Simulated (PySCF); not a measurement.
States of one metal complex from SC-NEVPT2 in the d shell, PySCF, above the ground state:

| 2S+1 | degeneracy | energy / cm⁻¹ | f (electric dipole) |
| --- | --- | --- | --- |
| 3 | 1 | 0 | – |
| 3 | 1 | 6191 | 0 |
| 3 | 1 | 6974 | 7.1e-04 |
| 3 | 2 | 9148 | 2.8e-04 |
| 1 | 2 | 10959 | – |
| 1 | 1 | 16060 | – |
| 1 | 2 | 16100 | – |
| 1 | 1 | 19858 | – |
| 1 | 1 | 20199 | – |
| 3 | 1 | 20279 | 4.0e-04 |
| 1 | 2 | 26492 | – |
| 3 | 2 | 34037 | 2.2e-04 |

Which of these complexes, all computed at model or optimised geometries, gave the data?
A. Ni(OH)2 (d8, linear)
B. [V(CN)5]2- (d2, trigonal bipyramidal)
C. Mo(OH)4 (d2, tetrahedral)
D. [VBr6]3- (d2, octahedral)

B. [V(CN)5]2- (d2, trigonal bipyramidal) has 3A2, then 3A1 at 6191, 3A2 at 6974 cm⁻¹ (NEVPT2). The others: Mo(OH)4 (d2, tetrahedral) has 3A2-like, then 1E-like at 6546, 1E-like at 8362 cm⁻¹ (NEVPT2); [VBr6]3- (d2, octahedral) has 3T1g, then 3T2g at 10833, 1T2g at 11530 cm⁻¹ (NEVPT2); Ni(OH)2 (d8, linear) has 3Bg, then 3Bg at 1705, 3Ag at 3151 cm⁻¹ (NEVPT2).

The d shell alone is too small an active space for Mo(OH)4 (an active orbital has only 0.57 squared overlap with the free ion's shell): its levels, fitted parameters, g values and moments show what this model gives and aren't sound predictions.

On [V(CN)5]2-: NEVPT2 lifts 3A1 from 5477 to 6191 cm⁻¹; on the d shell alone such lifts tend to overshoot. An active orbital has only 0.71 squared overlap with the free ion's shell, so the metal shell alone is a small active space here. NEVPT2 on the d shell alone tends to put d–d bands too high for such charged or covalently bound ions.

Run times: 4 timed runs behind this (inputs of 5 to 11 atoms) took 1.7 to 93 s of wall time each, on one thread of various AMD EPYC, Arm Neoverse and Intel Xeon processors. The hosts were shared with other jobs.
